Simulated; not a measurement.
Reactions of C2H6FGaS (`C[CH2][Ga]([F])[SH]`).

Gas-phase electronic energies from the program, PBE0-D4/def2-TZVP geometries. CCSD(T)/CBS adds triple-zeta CCSD(T) − MP2 to the extrapolated MP2 energy (def2 sets, frozen cores). This one scheme is used for every species. Functionals use def2-TZVPP. For Ga, Ge outer-core shells are correlated without core-valence functions, which leaves a few kJ/mol of doubt a bond. Scalar relativity is left out up to krypton. One conformer a species, not always the lowest.

| reaction | CCSD/CBS(def2) (eV) | MP2/CBS(def2) (eV) | ωB97X-V (eV) | CCSD(T)/CBS(def2) (eV) |
| --- | --- | --- | --- | --- |
| `C[CH2][Ga]([F])[SH]` + `C=C(N)N` → `C=C(N)NC` + `[CH3][Ga]([F])[SH]` | 0.25 | 0.26 | 0.21 | 0.25 |
| `C[CH2][Ga]([F])[SH]` + `C=C(O)[SiH3]` → `C=C([SiH3])OC` + `[CH3][Ga]([F])[SH]` | 0.22 | 0.24 | 0.16 | 0.22 |
| `C[CH2][Ga]([F])[SH]` + H₂O → `[OH][Ga]([F])[SH]` + `CC` | -0.60 | -0.58 | -0.70 | -0.58 |
| `C[CH2][Ga]([F])[SH]` + `CCCC(C)C` → `CCCCCC(C)C` + `[F][GaH][SH]` | 0.32 | 0.36 | 0.25 | 0.33 |
| `C[CH2][Ga]([F])[SH]` + CH₃OH → `C[O][Ga]([F])[SH]` + `CC` | -0.58 | -0.57 | -0.64 | -0.57 |
| `C[CH2][Ga]([F])[SH]` + `Cl[SiH2][NH][GeH3]` → `CC[N]([GeH3])[SiH2]Cl` + `[F][GaH][SH]` | 0.67 | 0.68 | 0.56 | 0.65 |
| `C[CH2][Ga]([F])[SH]` + H–F → `[F][Ga]([F])[SH]` + `CC` | -0.80 | -0.74 | -0.95 | -0.77 |

Largest T1 diagnostic: 0.014, for `[F][Ga]([F])[SH]`.

Wall times of runs on species here: PBE0-D4/def2-TZVP vibrational analysis (13 runs), 0.8 s to 3.8 min each. They ran on 2 to 4 threads of various AMD EPYC, Arm Neoverse and Intel Xeon processors (where recorded), plus one NVIDIA H100 GPU for 2 of the runs. Some shared hosts and GPUs; development build.
